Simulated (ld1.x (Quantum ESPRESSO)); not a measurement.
**P: TM pseudisation with revPBE, non-relativistic reference atom.**

phosphorus, norm-conserving Troullier–Martins (Kleinman–Bylander form), made with ld1.x (Quantum ESPRESSO) 7.5 (revPBE, non-relativistic). Core [Ne], reference 3s2 3p3. Waves: 3s (bound): rc 1.30 bohr; 3d channel at 0.25 Ry: rc 1.35 bohr; 3p (bound): rc 1.55 bohr. Local part: the p channel. Core correction: a·sin(br)/r model core, default radius (core density twice the valence density).

All-electron outer shells of the reference configuration (revPBE, non-relativistic, ld1.x):

```tsv
shell	level (eV)	outermost node (bohr)	outermost maximum (bohr)
2p	-124.47	–	0.36
3s	-13.87	0.66	1.58
3p	-5.49	0.64	1.83
```

Question: Does the generator finish with these settings?

Answer: Yes, a potential is produced and its reference levels are reproduced.

Question: Estimate the cutoffs (Ry, on a coarse ladder) from which the occupation-weighted sum of valence levels, in a spherical-Bessel basis at the reference potential, stays within 10 and 1 mRy of its value at 400 Ry.

Answer: 40 Ry and 80 Ry.

Question: What does a ghost test show?

Answer: No extra level below or beside the all-electron valence levels (s, d, p, f tested).

Question: Which valence shell sets the plane-wave cutoff?

Answer: 3s: its level needs 50 Ry to come within 1 mRy, against 12 Ry for 3p.

Question: Tests: 3s2 3p2; 3s2 3p1; 3s2 3p0; 3s1 3p0; 3s2 3p3.3; 3s2 3p2.5; 3s1 3p3. Which has the largest error in its energy relative to the reference configuration, and how large is it?

Answer: 3s1 3p0, with +157 meV (all-electron minus pseudo) on +110.34 eV.

Cost: the run behind this took 0.9 s of wall time on one thread (processor not recorded).
